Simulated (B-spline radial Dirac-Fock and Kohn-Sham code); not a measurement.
## Subshell cross sections of Db, photon energy 1070 eV

System: the Db atom, configuration [Rn] 5f14 6d3 7s2 (predicted ground configuration).

The computed values come from a radial B-spline solver: a relativistic central-field model (Hartree-Slater potential of the initial state, Latter tail, multipole expansion of the photon field, Dirac-Fock thresholds). The asymmetry parameter β is from the dipole term alone. Kinetic energies are from the vacuum level. Open shells are spread statistically over j, without multiplet splitting.

The last column is dσ/dΩ = σ/(4π) · [1 − (β/2) P₂(cos θ)] at θ = 0° from the beam of unpolarised light.

```tsv
subshell	electrons	binding (eV)	kinetic (eV)	σ (kb)	β	dσ/dΩ (kb/sr)
4f5/2	6	756.4	313.6	1180	0.37	76.5
4f7/2	8	732.4	337.6	?	?	?
5s	2	579.1	490.9	18.0	0.55	1.04
5p1/2	2	483.6	586.4	11.5	0.05	0.891
5p3/2	4	350.7	719.3	72.3	0.56	4.14
5d3/2	4	210.3	859.7	71.4	0.32	4.77
5d5/2	6	190.6	879.4	115	0.88	5.12
5f5/2	6	29.64	1040.4	122	0.84	5.62
5f7/2	8	26.39	1043.6	156	0.89	6.86
6s	2	93.43	976.6	4.66	0.87	0.210
6p1/2	2	60.86	1009.1	2.70	0.43	0.168
6p3/2	4	37.31	1032.7	12.3	0.79	0.589
6d3/2	1.2	5.90	1064.1	1.62	0.52	0.0957
6d5/2	1.8	5.11	1064.9	2.19	1.03	0.0843
7s	2	7.58	1062.4	0.481	0.91	0.0208
```

Problem. What are σ and β for 4f7/2?

Solution. σ = 1540 kb, the largest of all subshells and 47 % of the total, and β = 0.39, which gives dσ/dΩ = 98.6 kb/sr.

Run: 9.3 s of CPU time on 1 thread of Intel(R) Xeon(R) Platinum 8375C CPU @ 2.90GHz (shared host), peak memory 0.50 GiB.
